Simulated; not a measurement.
Reactions of BF₂H₃OSi, SMILES `O[SiH2]B(F)F`.

Program: an electronic-structure code. Geometries: PBE0-D4/def2-TZVP. ΔE: electronic, gas phase. CCSD(T)/CBS is the MP2 limit (def2-TZVPP, def2-QZVPP) plus CCSD(T) − MP2 in def2-TZVPP, frozen cores. This one scheme is used for every species. Functionals use def2-TZVPP. For As, Se outer-core shells are correlated without core-valence functions, which leaves a few kJ/mol of doubt a bond. Scalar relativity is left out up to krypton. One conformer a species, not always the lowest.

| reaction | B2PLYP (kJ/mol) |
| --- | --- |
| `O[SiH2]B(F)F` + `O[Si](O)(O)O` → `O[SiH2]O[Si](O)(O)O` + `FBF` | -166 |
| `O[SiH2]B(F)F` + `CCO` → `CCOB(F)F` + `O[SiH3]` | -164 |
| `O[SiH2]B(F)F` + `[AsH3]` → `O[SiH2][AsH2]` + `FBF` | -56 |
| `O[SiH2]B(F)F` + `[AlH3]` → `F[B](F)[AlH2]` + `O[SiH3]` | 0 |
| `O[SiH2]B(F)F` + CH₃OH → `COB(F)F` + `O[SiH3]` | -163 |
| `O[SiH2]B(F)F` + H₂Se → `O[SiH2][SeH]` + `FBF` | -99 |
| `O[SiH2]B(F)F` + NH₃ → `NB(F)F` + `O[SiH3]` | -144 |
| `O[SiH2]B(F)F` + `CC(O)=S` → `CC(=S)O[SiH2]O` + `FBF` | -107 |

Q: Give the CCSD(T)/CBS values in the same order. (Estimate.)

A: Computed: -167, -160, -59, 0, -159, -102, -138, -109 kJ/mol.

Largest T1 diagnostic: 0.017, for `CC(O)=S`.

Wall times of runs on species here: PBE0-D4/def2-TZVP vibrational analysis (17 runs), 4.5 s to 4.2 min each. They ran on 2 to 4 threads of various AMD EPYC and Arm Neoverse processors (where recorded). Some shared hosts; development build.
